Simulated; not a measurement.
CH5BOS can be A, `COBS`, or B, `CSBO`.

Gas-phase electronic energies from the program, PBE0-D4/def2-TZVP geometries. CBS: MP2 limit from def2 TZ/QZ plus the TZ coupled-cluster correction, frozen cores. Functionals use def2-TZVPP. B3LYP here is the variant with VWN-RPA as its local correlation; programs differ in this. Each species was taken in one conformer, which may not be the lowest.

(1) Which isomer does CCSD(T)/CBS put lower? Give the gap. (Estimate.)

(2) Give E(B) − E(A) in kcal/mol with HF/def2-TZVPP, LDA (SPW92), r2SCAN-D4, PBE-D4, CCSD(T)/def2-SVP, B3LYP, ωB97M-V. (Estimate.)

(3) Does the order hold for the free energy at 298.15 K (harmonic terms from PBE0-D4)? (An estimate is asked.)

Largest T1 diagnostic: 0.013.

Results:

(1) The calculation gave: B, by 9.1 kcal/mol.

(2) The program gave: HF/def2-TZVPP -5.8, LDA (SPW92) -8.7, r2SCAN-D4 -9.0, PBE-D4 -9.3, CCSD(T)/def2-SVP -5.2, B3LYP -7.5, ωB97M-V -8.7. None reverses the order clearly.

(3) The program gave: Yes: G(B) − G(A) = -8.7 kcal/mol, for one conformer each. Modes under 60 cm⁻¹, often nearly free rotors, make the harmonic entropy too high.

In def2-TZVPP, CCSD(T) changes the Hartree–Fock value by −2.4 kcal/mol (the triples alone add −0.4 kcal/mol) and MP2 changes it by −3.9 kcal/mol. Leaving LDA and LC-ωPBE aside and taking each functional with its dispersion term where it has one, the values, not all of them listed here, spread over 2.3 kcal/mol, from revPBE-D4 to CAM-B3LYP-D4.

Wall-clock times of runs on species here (9 atoms): revPBE-D4/def2-TZVPP single point (2 runs), 1.8 to 2.4 s each; PBE0-D4/def2-TZVPP single point (2 runs), 2.4 to 3.5 s each; B97M-V/def2-TZVPP single point (2 runs), 9 to 10 s each; PBE0-D4/def2-TZVP vibrational analysis (2 runs), 1.7 to 2 min each. They ran on 2 threads of Arm Neoverse V2 (where recorded). Some hosts were shared, and the program was a development build.
